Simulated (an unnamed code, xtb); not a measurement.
One start relaxed at several levels (xtb for GFN2-xTB, else the unnamed code in def2-TZVP with def2 ECPs; no orbitals frozen; the unnamed code runs restricted): ZrH4, start shape: square planar.

```xyz
5

Zr     0.0000     0.0000     0.0000
H     -0.1092     1.5226    -1.3976
H     -1.9654     0.3566     0.5421
H      0.1092    -1.5226     1.3976
H      1.9654    -0.3566    -0.5421
```
Charge 0, spin multiplicity 1.

The start has about D4h symmetry, which a relaxation tends to keep; saddle points are then followed down their imaginary modes, and whether a run stops on one can hang on numerical noise. Bonds are judged by distance (1.2 times the sum of covalent radii, 1.32 for bridging hydrogen, 1.5 where pieces are held stiffly; atoms across a flat four-ring of two O, N, S or halogen bridges, and doubly bridged s-block atoms, are not joined).

| level | first stationary point | lowering from it (kcal/mol) | final structure | point group | Zr–H bonds (Å) | lowest mode (cm⁻¹) | rough cost (core-s, shared machine) |
|---|---|---|---|---|---|---|---|
| GFN2-xTB | first-order saddle, 462i cm⁻¹ | 31.2 | same bonds, tetrahedral | Td | 1.918 | 576 | - |
| HF | saddle of order 4, 1012i, 653i, 505i, 505i cm⁻¹ | 56.9 | same bonds, tetrahedral | Td | 1.862 | 559 | 10 |
| MP2 | saddle of order 4, 1189i, 861i, 733i, 733i cm⁻¹ | 63.7 | same bonds, tetrahedral | Td | 1.840 | 525 | 20 |
| CCSD(T) | saddle of order 4, 1307i, 934i, 775i, 775i cm⁻¹ | 64.2 | same bonds, tetrahedral | Td | 1.848 | 514 | 100 |

CCSD(T): Frozen orbitals beyond the core potentials: 0.
